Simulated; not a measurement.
U2+, 90 electrons, occupied as [Rn] 5f2 7s1 7p1 (not the ground configuration).

Calculated with a radial shooting solver on a logarithmic mesh with Libxc functionals: Dirac Kohn-Sham, PBEsol, spin-unpolarised, spherical densities, finite nucleus; open shells fill j = l - 1/2 first; Fermi nuclear charge, rms radius 5.8571 fm.

Energy parts (eV):
part                       energy
total                  -763471.20
kinetic                 933438.08
electron-nucleus      -1967069.63
Hartree                 282967.12
exchange-correlation    -12806.76

Orbitals (lengths in bohr, moments of r in powers of bohr; r(max) is where P^2 peaks; r(90%) holds 90 % of the orbital's charge):
orbital  occ.  eigenvalue (eV)  r(90%)      <r^2>    r(max)  small-component weight
1s1/2       2        -115630.3  0.0253  0.0002623  0.008134                1.27e-01
2s1/2       2        -21615.76  0.0895   0.003862   0.04859                3.00e-02
2p1/2       2        -20868.68  0.0775   0.002658   0.03465                3.02e-02
2p3/2       4        -17044.05  0.0910   0.003822   0.04358                2.55e-02
3s1/2       2        -5473.115   0.217    0.02498    0.1371                1.03e-02
3p1/2       2        -5128.023   0.209    0.02242    0.1268                1.03e-02
3p3/2       4        -4246.951   0.235    0.02854    0.1446                8.89e-03
3d3/2       4        -3691.196   0.210    0.02142    0.1112                8.78e-03
3d5/2       6        -3512.311   0.217    0.02305    0.1159                8.44e-03
4s1/2       2        -1410.443   0.459     0.1159    0.3052                3.73e-03
4p1/2       2        -1253.998   0.462     0.1155    0.3010                3.64e-03
4p3/2       4        -1024.192   0.513     0.1431    0.3355                3.11e-03
4d3/2       4        -772.5265   0.521     0.1426    0.3232                2.90e-03
4d5/2       6        -730.2373   0.537     0.1514    0.3331                2.77e-03
4f5/2       6        -399.4783   0.546     0.1452    0.2833                2.43e-03
4f7/2       8        -388.4600   0.554     0.1496    0.2877                2.38e-03
5s1/2       2        -330.3888   0.943     0.4985    0.6344                1.20e-03
5p1/2       2        -269.4435   0.988     0.5414    0.6525                1.11e-03
5p3/2       4        -214.8972    1.10     0.6709    0.7244                9.27e-04
5d3/2       4        -125.0940    1.26     0.8505    0.7832                7.37e-04
5d5/2       6        -116.9670    1.30     0.9058    0.8068                6.97e-04
6s1/2       2         -67.7945    2.05      2.349     1.343                3.03e-04
6p1/2       2         -49.6237    2.29      2.885     1.458                2.48e-04
6p3/2       4         -39.9442    2.59      3.680     1.638                1.96e-04
5f5/2       2         -24.0904    2.12      2.165     1.036                3.29e-04
5f7/2       0         -23.1411    2.17      2.265     1.055                3.16e-04
7s1/2       1         -17.7330    4.69      12.27     3.071                6.27e-05
7p1/2       1         -13.4131    5.42      16.36     3.541                4.76e-05
7p3/2       0         -11.8010    5.96      19.87     3.929                4.06e-05

The highest occupied level is 7p1/2 at -13.413 eV. The configuration is held as typed, so some empty levels lie below it. The electron density at the nucleus is 6.127e+06 e/bohr^3. Summed over all electrons, <r^2> = 76.80 bohr^2, which gives a Langevin (diamagnetic) susceptibility term of -60.8 x 10^-6 cm^3/mol.

The run behind this needed 0.17 s of wall time on one thread (processor not recorded).
